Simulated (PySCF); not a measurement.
Hs(73+): ionisation energy

Hs(73+) [Ar] 3d10 4s2 4p5 (2P) → Hs(74+) [Ar] 3d10 4s2 4p4 (3P), as a difference of total energies. All numbers are calculated (PySCF 2.14, the spin-free X2C one-electron Hamiltonian (Gaussian nucleus), in an uncontracted even-tempered set (17 s from 14 bohr⁻², ratio 2.5; 14 p from 18 bohr⁻², ratio 2.5; 7 d from 31 bohr⁻², ratio 2.5; 4 f from 85 bohr⁻², ratio 2.7; 4 g from 130 bohr⁻², ratio 2.7)). Correlated levels: outer shells: [Ne] frozen; virtual orbitals above 40 to 60 times the deepest correlated orbital energy dropped. The calculations carry no spin-orbit coupling.

```json
{"method": "UHF", "ionisation energy (eV)": "5988.5"}
{"method": "LDA", "ionisation energy (eV)": "5991.7"}
{"method": "PBE", "ionisation energy (eV)": "5990.9"}
{"method": "PBE0", "ionisation energy (eV)": "5990.8"}
{"method": "r2SCAN", "ionisation energy (eV)": "5991.0"}
{"method": "B2PLYP", "ionisation energy (eV)": "5990.7"}
{"method": "PBEsol", "ionisation energy (eV)": "5990.6"}
{"method": "MP2 (outer shells)", "ionisation energy (eV)": "5990.3"}
{"method": "SCS-MP2 (outer shells)", "ionisation energy (eV)": "5990.2"}
```

Spin-orbit coupling is strong in these open shells (close to jj coupling). The scalar numbers leave it out and a first-order estimate fails, so it can dominate the gap to the real levels.

Breit and QED terms and the two-electron picture change are absent.

For comparison: 5780 ± 90 eV (theoretical estimate listed by NIST; NIST Atomic Spectra Database, ionization energies).
